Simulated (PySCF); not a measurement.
Here is a job for PySCF, on a C4H7 anion with one C-H bond stretched (C8-H9).
```python
from pyscf import gto, scf

mol = gto.M(
    atom='''
C    -0.01707892    0.13768366    1.56711869
C    -0.00258751    0.01589936    0.23872691
H    -0.01937530   -0.90033578    2.05551585
C     0.00330867    1.25366579   -0.64010594
H    -0.00577892    2.15256181   -0.02325221
H     0.89326881    1.29293502   -1.28777368
H    -0.87285877    1.28799033   -1.30658702
C     0.01031081   -1.25397826   -0.63835837
H     0.00290304   -2.87188317    0.48228781
H    -0.86732463   -1.30245721   -1.30263128
H     0.90215513   -1.29750313   -1.28378223
''',
    basis='def2-sv(p)',
    charge=-1,
    verbose=4,
)

mf = scf.RHF(mol)
mf.kernel()
mo_i, mo_e, stable_i, stable_e = mf.stability(internal=True, external=True, return_status=True, nroots=6, tol=1e-6)
print('internally stable:', stable_i, ' externally stable:', stable_e)
if not stable_e:
    umf = mf.to_uhf() if not hasattr(mf, 'xc') else mf.to_uks()
    umf.scf_summary = {}
    umf.kernel(umf.make_rdm1(mo_e, umf.mo_occ))
```

Q: What total energy does the first, restricted solution have (RHF/def2-SV(P) in PySCF), and is it stable?

A: -155.1595 Eh. It is internally stable but externally unstable: the UHF run that follows ends lower, at -155.1746 Eh.

Q: What Mulliken (on the basis functions themselves) charges in atom order does the restricted solution (RHF/def2-SV(P)) give?

A: C1 -0.46, C2 -0.32, H3 -0.01, C4 -0.24, H5 0.10, H6 0.05, H7 0.05, C8 -0.15, H9 -0.20, H10 0.10, H11 0.10

Q: What is the computed nuclear repulsion energy (HF/def2-SV(P))?

A: 108.8485 Eh

Q: Estimate the HOMO energy of the restricted solution (RHF/def2-SV(P)) for this input.

A: -1.97 eV
